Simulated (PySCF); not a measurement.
An unknown is described by computed data only.

Formula: C2H8F3NSi2.

| Property | Result |
| --- | --- |
| Rotational structure | rotational constants A, B, C: 1.778, 1.006, 0.784 GHz [GFN2-xTB] |
| 13C NMR | chemical shifts (computed TMS as zero) by class: 132.8 (1 C), 57.0 (1 C) ppm [GIAO PBE0/pcSseg-1] |
| UV, first state | lowest singlet excitation: 5.17 eV (240 nm, f = 0.000) [TDDFT B3LYP/def2-SVPD] |
| Dipole | 1.54 D [B3LYP/def2-SVPD] |
| NMR, other nuclei | isotropic shieldings of nuclei other than C and H, by class: 255 (1 N), 300 (2 F), 397 (1 F), 342 (1 Si), 401 (1 Si) ppm [GIAO PBE0/pcSseg-1] |
| UV, strongest line | among the 8 lowest singlet transitions: S5 at 6.82 eV (182 nm, f = 0.019) [TDDFT B3LYP/def2-SVPD] |
| 1H NMR | chemical shifts (computed TMS as zero) by class: 5.29 (2 H), 4.71 (3 H), 3.50 (2 H), 0.48 (1 H) ppm [GIAO PBE0/pcSseg-1] |
| Triplet | lowest triplet excitation (Tamm–Dancoff): 5.06 eV [TDA B3LYP/def2-SVPD] |
| Polarisability | 84.7 au [B3LYP/def2-SVPD] |

The electronic properties come from PySCF, for the isolated species, density fitting. Levels stand in brackets. Geometry: GFN2-xTB, one conformer, isolated molecule. GFN2-xTB frequencies show an imaginary mode (27i cm⁻¹), so this geometry is no minimum at that level. NMR classes are plain means over equivalent atoms (diastereotopic ones count apart unless rotation or inversion swaps them), as if these changed places fast.

Question: Give a SMILES that accounts for the data.

Answer: Numbering: `[F:1][SiH2:2][C:3]([F:4])([F:5])[CH2:6][NH:7][SiH3:8]`. Its formula, C2H8F3NSi2, gives 0 degrees of unsaturation, so no ring and no π bond. 2 carbons fall into 2 classes; from least to most shielded: CF2 carbon [C3] (132.8 ppm), sp3 carbon bound to nitrogen [C6] (57.0 ppm). Hydrogen classes from least to most shielded: 2 H on a fluorine-bound silicon, Si2 (5.29 ppm), 3 H on an SiH3 silicon, Si8 (4.71 ppm), 2 H on an sp3 carbon bound to nitrogen, C6 (3.50 ppm), 1 H on a silicon-bound nitrogen, N7 (0.48 ppm). The other shieldings belong to: 255 ppm, silicon-bound nitrogen [N7]; 300 ppm, fluorine of a CF2 group [F4/F5]; 397 ppm, silicon-bound fluorine [F1]; 342 ppm, fluorine-bound silicon [Si2]; 401 ppm, SiH3 silicon [Si8]. S1 is mainly HOMO→LUMO (weight 0.98); the largest Löwdin shares of the orbital it empties are 0.53 on the silicon-bound nitrogen, 0.10 on the SiH3 silicon, 0.09 on the sp3 carbon bound to nitrogen and 0.07 on the CF2 carbon, of the orbital it fills 0.37 on the fluorine-bound silicon, 0.11 on each of 2 atoms of one kind (Si–H hydrogen) and 0.10 on the silicon-bound fluorine. The optimised geometry has point group C1 and is an asymmetric top. Structure: `F[SiH2]C(F)(F)CN[SiH3]`. Computed isomers that give other values at the same levels: `CN([SiH3])C[Si](F)(F)F` (13C chemical shifts (computed TMS as zero) by class: 43.1 (1 C), 41.6 (1 C) ppm); `N[SiH2][SiH2]CC(F)(F)F` (13C chemical shifts (computed TMS as zero) by class: 137.8 (1 C), 18.6 (1 C) ppm); `N[Si@@H](C[SiH3])C(F)(F)F` (13C chemical shifts (computed TMS as zero) by class: 138.6 (1 C), -8.2 (1 C) ppm). The assignments are read from this structure; whether some other isomer fits the data as well wasn't checked.

The values belong to the conformer `[F:1][SiH2:2][C:3]([F:4])([F:5])[CH2:6][NH:7][SiH3:8]`: F1–Si2–C3–F4 145°, Si2–C3–C6–N7 -59°, C3–C6–N7–Si8 -78°.

Wall times with 16 atoms in the input: PBE0/pcSseg-1 NMR shielding (4 runs), 53 to 66 s each; TDDFT B3LYP/def2-SVPD, 1.8 min. They ran on one thread of Arm Neoverse N1. This isn't a like-for-like benchmark. The hosts were shared with other jobs, which can slow a run.
